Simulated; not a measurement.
Consider the redistribution: `C[CH](F)[GaH2]` + `[SiH3][SiH2][CH2][InH2]` → `[SiH3][SiH2][CH2][GaH2]` + `C[CH](F)[InH2]`.

Gas-phase electronic energies from the program, PBE0-D4/def2-TZVP geometries. CCSD(T)/CBS adds triple-zeta CCSD(T) − MP2 to the extrapolated MP2 energy (def2 sets, frozen cores). DFT in def2-TZVPP. def2 core potentials past Kr. For Ga, In outer-core shells are correlated without core-valence functions, which leaves a few kJ/mol of doubt a bond. Scalar relativity is left out up to krypton. One conformer a species, not always the lowest.

```
        level  ΔE (kJ/mol)
      PBE0-D4          0.8
MP2/CBS(def2)          8.3
```

(1) What does CCSD(T)/CBS give? (Best estimate.)

Largest T1 diagnostic among the species: 0.014.

## Answers

(1) Computed: +6.6 kJ/mol. The listed levels differ from it by -5.8, 1.7 kJ/mol.

The D4 term adds +5.4 kJ/mol with B3LYP and +2.8 kJ/mol with PBE0; it sums over pairs of atoms, weighted by their polarisabilities, and B3LYP, whose exchange is more repulsive, gets the larger term. In def2-TZVPP, CCSD(T) changes the Hartree–Fock value by +12.0 kJ/mol (the triples alone add +1.7 kJ/mol) and MP2 changes it by +13.7 kJ/mol.

CCSD(T)/CBS has its own doubt, a few kJ/mol and more with outer-core shells, so smaller differences from it don't rank the levels.

B3LYP here is the variant with VWN-RPA as its local correlation; programs differ in this.

Wall-clock times of runs on species here (10 to 13 atoms): PBE0-D4/def2-TZVPP single point (4 runs), 2.5 to 4.9 s each; PBE0-D4/def2-TZVP relaxation (4 runs), 44 s to 2.9 min each; PBE0-D4/def2-TZVP vibrational analysis (3 runs), 1.9 to 4.2 min each; CCSD(T)/def2-TZVPP single point (4 runs), 2 to 12 min each. They ran on 2 to 4 threads of Arm Neoverse V1. The hosts were shared with other jobs. The program was a development build.
